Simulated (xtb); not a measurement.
Someone meant to run GFN2-xTB with ALPB(water) in xtb on C₄H₁₂GeO₄, charge +1, doublet, at a GFN2-xTB geometry (a state made from the parent by changing its charge; the spin is typed, not shown lowest).

xtb was given this input:
```
$ xtb mol.xyz --gfn 2 --chrg 1 --uhf 1 --alpb water --iterations 3 --json

# file mol.xyz
21

C     -0.85513469    -2.39736386    -1.34500677
O     -0.61226248    -1.01230050    -1.27899882
Ge     0.00000000     0.00000000    -0.00000000
O     -0.49832765     1.63148180    -0.35410778
C     -1.67529819     2.15005364    -0.92644339
O     -0.62638986    -0.63133520     1.49816796
C     -0.19686169    -0.48524951     2.83080031
O      1.73697999     0.01215390     0.13493863
C      2.72729457     0.73255974    -0.55935016
H     -1.61711855    -2.53317681    -2.12196376
H     -1.20340163    -2.80920433    -0.39789743
H      0.04495039    -2.92536068    -1.68113069
H     -2.42274453     2.34399118    -0.14822409
H     -2.09095230     1.49980038    -1.69606725
H     -1.39922740     3.12031997    -1.35666995
H      0.88802427    -0.43010566     2.91968300
H     -0.66091135     0.39812667     3.28491209
H     -0.57847750    -1.36166073     3.36838703
H      3.03870549     0.18324283    -1.45555731
H      2.40632965     1.73950962    -0.82571832
H      3.59482344     0.77451758     0.11024668
```

It wrote (shortened):

```
          :  Broyden damping             0.4000000          :
          :  net charge                          1          :
          :  unpaired electrons                  1          :
ERROR STOP

Error termination. Backtrace:
          ...................................................

 iter      E             dE          RMSdq      gap      omega  full diag
   1    -31.7900832 -0.317901E+02  0.601E+00    4.58       0.0  T
   2    -31.6153109  0.174772E+00  0.514E+00    8.51       1.0  T
   3    -32.7091835 -0.109387E+01  0.225E+00    5.47       1.0  T

   *** convergence criteria cannot be satisfied within 3 iterations ***

         #    Occupation            Energy/Eh            Energy/eV
      -------------------------------------------------------------
         1        2.0000           -0.7934376             -21.5905
       ...           ...                  ...                  ...
        22        2.0000           -0.4802330             -13.0678
        23        2.0000           -0.4750169             -12.9259
        24        2.0000           -0.4749930             -12.9252
        25        2.0000           -0.4642939             -12.6341
        26        1.9996           -0.4614796             -12.5575
        27        1.5042           -0.4541130             -12.3570
        28        1.4963           -0.4540830             -12.3562 (HOMO)
        29                         -0.2532116              -6.8902 (LUMO)
        30                         -0.1079497              -2.9375
        31                         -0.1079445              -2.9373
        32                         -0.1010919              -2.7509
        33                          0.0191233               0.5204
       ...                                ...                  ...
        53                          0.7460713              20.3016
      -------------------------------------------------------------
                  HL-Gap            0.2008714 Eh            5.4660 eV
             Fermi-level           -0.4038722 Eh          -10.9899 eV

########################################################################
[ERROR] Program stopped due to fatal error
-3- Single point calculation terminated
-2- xtb_calculator_singlepoint: Electronic structure method terminated
-1- scf: Self consistent charge iterator did not converge
########################################################################

abnormal termination of xtb
```

Why isn't this the intended calculation, and what should change?

--iterations 3 is too few SCF cycles. The run doesn't converge: `-1- scf: Self consistent charge iterator did not converge`. Mend: leave the default.
```diff
-$ xtb mol.xyz --gfn 2 --chrg 1 --uhf 1 --alpb water --iterations 3 --json
+$ xtb mol.xyz --gfn 2 --chrg 1 --uhf 1 --alpb water --json
```
The mended run converges to -32.49007 Eh.
